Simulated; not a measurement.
ZrCp2MeH (C₁₁H₁₄Zr), relaxed as a singlet with RKS r2SCAN-D4/def2-SVP, starting from the GFN2-xTB geometry. Force threshold 0.03 eV/Å.

In the def2 sets Zr takes a core potential; there is no spin–orbit coupling. The relaxation made no stability test and no search for a lower SCF solution.

Start:

Cartesian coordinates in Å:
```
Zr -0.077 -0.534 -0.207
C -1.325 0.837 -1.962
C -0.246 0.296 -2.682
C 0.948 0.834 -2.157
C 0.603 1.739 -1.134
C -0.802 1.724 -0.988
H -2.374 0.704 -2.198
H -0.321 -0.358 -3.542
H 1.942 0.691 -2.569
H 1.281 2.437 -0.656
H -1.385 2.408 -0.381
C 0.717 -1.528 2.062
C 0.081 -0.293 2.312
C 0.872 0.728 1.738
C 1.991 0.116 1.125
C 1.895 -1.274 1.334
H 0.402 -2.491 2.442
H -0.768 -0.140 2.968
H 0.736 1.791 1.899
H 2.852 0.631 0.711
H 2.645 -2.009 1.069
C -2.200 -0.997 0.379
H -2.255 -1.792 1.140
H -2.789 -1.349 -0.484
H -2.714 -0.111 0.788
H 0.290 -2.060 -1.009
```

(1) Estimate the energy that the relaxation releases and the steps that it takes.

(2) Does the start keep its bonding?

(3) Predict the relaxed structure.

## Answers

(1) 47.2 kJ/mol, in 28 steps; 4.2 min on 4 threads of Arm Neoverse V2 on a shared host. The force fell under the threshold at step 12, but the optimiser went on and released 0.028 eV more. No frequencies were taken in this run, so the end may be a saddle point.

(2) By distances, no bond broke or formed. The bond that changes most is Zr1–H26, from 1.76 to 1.86 Å (atoms count from 1).

(3) 
| atom | x (Å) | y (Å) | z (Å) |
| --- | --- | --- | --- |
| Zr1 | -0.106 | -0.298 | -0.106 |
| C2 | -1.271 | 0.636 | -2.150 |
| C3 | 0.046 | 0.293 | -2.562 |
| C4 | 0.950 | 1.137 | -1.864 |
| C5 | 0.189 | 2.010 | -1.032 |
| C6 | -1.185 | 1.703 | -1.217 |
| H7 | -2.191 | 0.151 | -2.482 |
| H8 | 0.313 | -0.478 | -3.284 |
| H9 | 2.037 | 1.128 | -1.960 |
| H10 | 0.589 | 2.797 | -0.390 |
| H11 | -2.024 | 2.185 | -0.715 |
| C12 | 0.594 | -1.578 | 1.964 |
| C13 | 0.333 | -0.249 | 2.390 |
| C14 | 1.283 | 0.603 | 1.766 |
| C15 | 2.148 | -0.211 | 0.973 |
| C16 | 1.726 | -1.559 | 1.104 |
| H17 | 0.016 | -2.462 | 2.238 |
| H18 | -0.469 | 0.066 | 3.056 |
| H19 | 1.362 | 1.682 | 1.902 |
| H20 | 2.994 | 0.142 | 0.383 |
| H21 | 2.183 | -2.426 | 0.627 |
| C22 | -2.196 | -0.681 | 0.592 |
| H23 | -2.421 | -0.943 | 1.637 |
| H24 | -2.121 | -1.657 | 0.035 |
| H25 | -3.056 | -0.147 | 0.162 |
| H26 | 0.275 | -1.843 | -1.067 |
Bond lengths: 11 × C–Zr 2.24 to 2.53 Å; 10 × C–C 1.42 to 1.43 Å; 13 × C–H 1.09 to 1.13 Å; 1 × H–Zr 1.86 Å.
